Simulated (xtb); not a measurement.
C$_{4}$H$_{12}$AlN$_{2}$ (SMILES C[N](C)[Al+][N](C)C), charge +1, singlet, from a rough starting geometry (GFN-xTB shapes and energies of metal compounds can be far from the true ones); GFN2-xTB (xtb).

The xtb input:
```
$ xtb mol.xyz --gfn 2 --chrg 1 --opt vtight --json

# file mol.xyz
19

Al    -0.23170086    -0.00341983    -0.05944887
N     -0.50426127     1.67797192     0.06559827
C     -0.68771881     2.55549915    -1.07789865
C      0.09781111     2.43532621     1.19286036
H     -1.40977244     3.42819443    -0.73421061
H      0.21828582     3.04753178    -1.45418838
H     -1.19969341     2.02169859    -1.88882926
H      1.03182201     2.86387198     1.00328241
H     -0.58138959     3.27203169     1.50724515
H      0.14119112     1.76311579     2.08019519
N     -0.03255994    -1.79853360    -0.22513893
C     -0.53084500    -2.78931481     0.70267024
C      1.26571265    -2.33774222    -0.87998998
H     -0.77155597    -3.65437636     0.21241487
H      0.14518169    -2.98216613     1.56129665
H     -1.54492370    -2.34851149     1.12328864
H      2.06099634    -2.51932801    -0.08171804
H      1.01908359    -3.21010113    -1.34894021
H      1.65025950    -1.65339608    -1.58145506
```

Q: Write the output that xtb gives for this input, abridged.

A: 
```
   ID    Z sym.   atoms
    1   13 Al     1
    2    7 N      2, 11
    3    6 C      3, 4, 12, 13
    4    1 H      5-10, 14-19

           -------------------------------------------------
          |                Calculation Setup                |
           -------------------------------------------------

           -------------------------------------------------
          |                 G F N 2 - x T B                 |
           -------------------------------------------------

          ...................................................
          :                      SETUP                      :
          :.................................................:
          :  # basis functions                  46          :
          :  # atomic orbitals                  45          :
          :  # shells                           27          :
          :  # electrons                        40          :
          :  max. iterations                   250          :
          :  Hamiltonian                  GFN2-xTB          :
          :  restarted?                      false          :
          :  GBSA solvation                  false          :
          :  PC potential                    false          :
          :  electronic temp.          300.0000000     K    :
          :  accuracy                    1.0000000          :
          :  -> integral cutoff          0.2500000E+02      :
          :  -> integral neglect         0.1000000E-07      :
          :  -> SCF convergence          0.1000000E-05 Eh   :
          :  -> wf. convergence          0.1000000E-03 e    :
          :  Broyden damping             0.4000000          :
          :  net charge                          1          :
          :  unpaired electrons                  0          :
          ...................................................

 iter      E             dE          RMSdq      gap      omega  full diag
   1    -21.3646614 -0.213647E+02  0.147E+01    1.79       0.0  T
   2    -21.4118300 -0.471685E-01  0.970E+00    1.17       1.0  T
   3    -21.3821901  0.296398E-01  0.177E+00    1.13       1.0  T
   4    -21.3966671 -0.144769E-01  0.128E+00    0.95       1.0  T
   5    -21.4178485 -0.211814E-01  0.110E+00    1.23       1.0  T
   6    -21.4186494 -0.800888E-03  0.528E-01    1.23       1.0  T
   7    -21.4185898  0.595555E-04  0.130E-01    1.21       1.0  T
   8    -21.4185795  0.102973E-04  0.169E-01    1.26       1.0  T
   9    -21.4187131 -0.133536E-03  0.173E-02    1.23       1.3  T
  10    -21.4187154 -0.229821E-05  0.597E-03    1.23       3.8  T
  11    -21.4187156 -0.212890E-06  0.162E-03    1.23      14.1  T
  12    -21.4187156 -0.498238E-08  0.782E-04    1.23      29.3  T
  13    -21.4187156 -0.361090E-08  0.590E-04    1.23      38.9  T

   *** convergence criteria satisfied after 13 iterations ***

         :::::::::::::::::::::::::::::::::::::::::::::::::::::
         ::                     SUMMARY                     ::
         :::::::::::::::::::::::::::::::::::::::::::::::::::::
         :: total energy             -21.139740849128 Eh    ::
         :: gradient norm              0.185085082932 Eh/a0 ::
         :: HOMO-LUMO gap              1.229778060572 eV    ::
         ::.................................................::
         :: SCC energy               -21.418670034716 Eh    ::
         :: -> isotropic ES            0.102964765464 Eh    ::
         :: -> anisotropic ES         -0.006313856910 Eh    ::
         :: -> anisotropic XC          0.004211065775 Eh    ::
         :: -> dispersion             -0.009964698973 Eh    ::
         :: repulsion energy           0.278929185588 Eh    ::
         :: add. restraining           0.000000000000 Eh    ::
         :: total charge               1.000000000000 e     ::
         :::::::::::::::::::::::::::::::::::::::::::::::::::::

      -----------------------------------------------------------
[...]
 * total energy  :   -21.1672639 Eh     change       -0.7977232E-06 Eh
 * total energy  :   -21.1672647 Eh     change       -0.7895548E-06 Eh
 * total energy  :   -21.1672654 Eh     change       -0.7674726E-06 Eh
 * total energy  :   -21.1672662 Eh     change       -0.7525648E-06 Eh
 * total energy  :   -21.1672669 Eh     change       -0.7352556E-06 Eh
 * total energy  :   -21.1672676 Eh     change       -0.7213605E-06 Eh
 * total energy  :   -21.1672683 Eh     change       -0.7043287E-06 Eh
 * total energy  :   -21.1672690 Eh     change       -0.6972757E-06 Eh
 * total energy  :   -21.1672697 Eh     change       -0.6761255E-06 Eh
 * total energy  :   -21.1672704 Eh     change       -0.6695284E-06 Eh
 * total energy  :   -21.1672710 Eh     change       -0.6493977E-06 Eh
 * total energy  :   -21.1672710 Eh     change       -0.6293998E-08 Eh
   *** GEOMETRY OPTIMIZATION CONVERGED AFTER 221 ITERATIONS ***
         :: total energy             -21.167271036535 Eh    ::
[...]
             Fermi-level           -0.5114534 Eh          -13.9174 eV

     #   Z          covCN         q      C6AA      α(0)
     1  13 Al       1.840     0.452   180.615    32.763
     2   7 N        2.596    -0.124    23.713     7.232
     3   6 C        3.755    -0.062    21.740     6.648
     4   6 C        3.757    -0.062    21.740     6.648
     5   1 H        0.924     0.100     1.789     2.092
     6   1 H        0.924     0.084     1.939     2.177
     7   1 H        0.924     0.077     2.008     2.216
     8   1 H        0.924     0.084     1.935     2.175
     9   1 H        0.924     0.100     1.789     2.092
    10   1 H        0.924     0.077     2.011     2.218
    11   7 N        2.596    -0.124    23.713     7.232
    12   6 C        3.755    -0.062    21.740     6.648
    13   6 C        3.757    -0.062    21.740     6.648
    14   1 H        0.924     0.100     1.789     2.092
    15   1 H        0.924     0.084     1.939     2.177
    16   1 H        0.924     0.077     2.008     2.216
    17   1 H        0.924     0.084     1.935     2.175
    18   1 H        0.924     0.100     1.789     2.092
    19   1 H        0.924     0.077     2.011     2.218

 Mol. C6AA /au·bohr⁶  :       3284.107839
 Mol. C8AA /au·bohr⁸  :     106711.854115
 Mol. α(0) /au        :         99.758323

Wiberg/Mayer (AO) data.
largest (>0.10) Wiberg bond orders for each atom

 ---------------------------------------------------------------------------
     #   Z sym  total        # sym  WBO       # sym  WBO       # sym  WBO
 ---------------------------------------------------------------------------
     1  13 Al   3.385 --    11 N    1.401     2 N    1.401
     2   7 N    3.467 --     1 Al   1.401     3 C    0.964     4 C    0.964
                            11 N    0.102
     3   6 C    3.957 --     6 H    0.965     2 N    0.964     5 H    0.963
                             7 H    0.954
     4   6 C    3.957 --     8 H    0.966     2 N    0.964     9 H    0.963
                            10 H    0.953
     5   1 H    0.985 --     3 C    0.963
     6   1 H    0.992 --     3 C    0.965
     7   1 H    0.993 --     3 C    0.954
     8   1 H    0.992 --     4 C    0.966
     9   1 H    0.985 --     4 C    0.963
    10   1 H    0.993 --     4 C    0.953
    11   7 N    3.467 --     1 Al   1.401    12 C    0.964    13 C    0.964
                             2 N    0.102
    12   6 C    3.957 --    15 H    0.965    11 N    0.964    14 H    0.963
                            16 H    0.954
    13   6 C    3.957 --    17 H    0.966    11 N    0.964    18 H    0.963
                            19 H    0.953
    14   1 H    0.985 --    12 C    0.963
    15   1 H    0.992 --    12 C    0.965
    16   1 H    0.993 --    12 C    0.954
    17   1 H    0.992 --    13 C    0.966
    18   1 H    0.985 --    13 C    0.963
    19   1 H    0.993 --    13 C    0.953
 ---------------------------------------------------------------------------

Topologies differ in total number of bonds
Writing topology from bond orders to xtbtopo.mol

molecular dipole:
                 x           y           z       tot (Debye)
 q only:        0.067      -0.017       0.030
   full:        0.188      -0.002       0.071       0.512
molecular quadrupole (traceless):
                xx          xy          yy          xz          yz          zz
 q only:      -11.763      -3.842      17.244      -2.676       0.514      -5.481
  q+dip:      -10.975      -3.901      18.180      -1.736       0.730      -7.205
   full:       -9.137      -2.717      11.874      -2.609       0.085      -2.737

optimized geometry written to: xtbopt.xyz

           -------------------------------------------------
          | TOTAL ENERGY              -21.167271036535 Eh   |
          | GRADIENT NORM               0.000064606013 Eh/α |
          | HOMO-LUMO GAP               1.195992528442 eV   |
           -------------------------------------------------

normal termination of xtb
```
